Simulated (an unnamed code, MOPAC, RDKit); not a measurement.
Molecule: dimethylsilyloxyboronic acid, C₂H₉BO₃Si, net charge 0, singlet state. SMILES: C[SiH](C)OB(O)O

Atoms: C1, Si2, C3, O4, B5, O6, O7, H8, H9, H10, H11, H12, H13, H14, H15, H16. Bonds: C1-Si2, C1-H8, C1-H9, C1-H10, Si2-C3, Si2-O4, Si2-H11, C3-H12, C3-H13, C3-H14, O4-B5, B5-O6, B5-O7, O6-H15, O7-H16.

Bond lengths (Å) and angles (degrees) optimised at UFF with RDKit; PM6 with MOPAC; MNDO with MOPAC; B3LYP/LANL2DZ with the unnamed code, each started from the B3LYP-D3(BJ)/def2-TZVP structure (unnamed code) of the last column. A row stands for all coordinates that are equal there; 11 of 35 kinds are shown. No wavenumbers were computed at UFF, MNDO, B3LYP/LANL2DZ, so these may be saddle points.

| coordinate | UFF | PM6 | MNDO | B3LYP/LANL2DZ | B3LYP-D3(BJ)/def2-TZVP |
|---|---|---|---|---|---|
| C1-Si2 | 1.866 | 1.850 | 1.809 | 1.882 | 1.863 |
| C1-H8 | 1.109 | 1.101 to 1.105 | 1.107 | 1.098 | 1.093 |
| C1-H9 | 1.109 | 1.100 | 1.107 | 1.097 | 1.092 |
| Si2-C3 | 1.868 | 1.851 | 1.809 | 1.891 | 1.874 |
| Si2-O4 | 1.724 | 1.624 | 1.654 | 1.700 | 1.650 |
| Si2-H11 | 1.474 | 1.450 | 1.387 | 1.487 | 1.483 |
| C3-H12 | 1.109 | 1.098 | 1.107 | 1.098 | 1.094 |
| O4-B5 | 1.464 | 1.376 | 1.345 | 1.376 | 1.372 |
| C1-Si2-C3 | 108.8 | 111.5 | 113.2 | 112.4 | 111.0 |
| C1-Si2-O4 | 108.9 | 110.5 | 108.0 | 108.0 | 108.4 |
| C3-Si2-O4 | 109.8 | 110.8 | 108.0 | 109.4 | 111.1 |

A range marks coordinates that this level makes unequal.

Mean signed difference of all 15 bond lengths from B3LYP-D3(BJ)/def2-TZVP: UFF 0.033 Å, PM6 -0.004 Å, MNDO -0.012 Å, B3LYP/LANL2DZ 0.012 Å.
